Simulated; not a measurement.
`CC(=O)/C=C\O` + `[OH][GeH]([F])[SH]` → `C[O][GeH]([F])[SH]` + `O=C/C=C\O`  (substitution at a C–C bond)

Gas-phase electronic energies from the program, PBE0-D4/def2-TZVP geometries. CCSD(T)/CBS adds triple-zeta CCSD(T) − MP2 to the extrapolated MP2 energy (def2 sets, frozen cores). Double bonds are as drawn, so ΔE can hold a change between cis and trans. DFT in def2-TZVPP. B3LYP here is the variant with VWN-RPA as its local correlation; programs differ in this. For Ge outer-core shells are correlated without core-valence functions, which leaves a few kJ/mol of doubt a bond. Scalar relativity is left out up to krypton. One conformer a species, not always the lowest.

```csv
species,B3LYP-D4 energy (Eh)
`CC(=O)/C=C\O`,-306.62531
`[OH][GeH]([F])[SH]`,-2652.32868
`C[O][GeH]([F])[SH]`,-2691.64349
`O=C/C=C\O`,-267.28043
```

**Question.** Work out ΔE.

**Answer.** ΔE = (-2691.64349) + (-267.28043) − (-306.62531) − (-2652.32868) = 0.03007 Eh = +78.9 kJ/mol. CCSD(T)/CBS gives +86.2 kJ/mol.

Largest T1 diagnostic among the species: 0.018.

From PBE to PBE0 (25 % exact exchange), in def2-TZVPP and without D4, ΔE moves by +3.9 kJ/mol. In def2-TZVPP, CCSD(T) changes the Hartree–Fock value by +3.9 kJ/mol (the triples alone add −0.3 kJ/mol) and MP2 changes it by +8.9 kJ/mol.

Wall times of runs on species here (7 to 12 atoms): PBE0-D4/def2-TZVPP single point (4 runs), 1.2 to 7 s each; PBE0-D4/def2-TZVP vibrational analysis (3 runs), 68 s to 2.4 min each. They ran on 2 to 4 threads of various AMD EPYC and Arm Neoverse processors (where recorded). Some hosts were shared, so the times are rough. The program was a development build.
